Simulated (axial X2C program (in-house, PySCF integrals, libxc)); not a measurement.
# TsS with a deliberately poor setting

Computed with an axial X2C code built on PySCF integrals.

Input:
```json
{"zs": [117, 16], "q": 0, "bas": ["dyall-v2z", "dyall-v2z"], "levels": ["PBE0", "HF", "PBE", "TPSSh"], "cc": false, "r0": 2.68, "npts": 10, "nst": 2, "ntry": 6, "opt": {"ecut": 3.0}}
```
```bash
python so2c_b.py task.json out
```

Keys: zs atomic numbers; q charge; bas basis sets; levels methods; cc coupled cluster on or off; r0 starting distance in Å; npts points on the curve; nst determinants followed; ntry starts of the search; ecut virtual cutoff in hartree. HF also brings MP2.

Task: One numerical setting was spoiled on purpose. Which, and what came out?

Result: Virtual space cut too low. States: spin-free M_S = 1/2, Λ = 1; 2c Ω = 3/2. The apparent results, which are not to be taken for properties of TsS:

| Hamiltonian | level | points converged | Re (Å) | ωe (cm⁻¹) | De (eV) | curve-fit residual (μEh) |
| --- | --- | --- | --- | --- | --- | --- |
| spin-free | PBE0 | 10 of 10 | 2.536 | 342 | 1.91 | 1.1 |
| spin-free | HF | 10 of 10 | 2.608 | 264 | 0.16 | 28 |
| spin-free | MP2 | 10 of 10 | 2.549 | 411 | 1.39 | 82 |
| spin-free | PBE | 10 of 10 | 2.559 | 331 | 2.28 | 0.91 |
| spin-free | TPSSh | 10 of 10 | 2.548 | 337 | 1.99 | 1.5 |
| 2c | PBE0 | 10 of 10 | 2.619 | 304 | 1.88 | 0.67 |
| 2c | HF | 10 of 10 | 2.807 | 183 | 0.17 | 11 |
| 2c | MP2 | 10 of 10 | 2.643 | 279 | 1.13 | 17 |
| 2c | PBE | 10 of 10 | 2.646 | 296 | 2.31 | 0.79 |
| 2c | TPSSh | 10 of 10 | 2.630 | 304 | 2.02 | 1.4 |

Time and hardware: 11 timed runs behind this (inputs of 2 atoms) needed 3.1 to 28 s of wall time each (median 11 s), on one thread of Arm Neoverse V1. The hosts were shared with other jobs, which can slow a run.
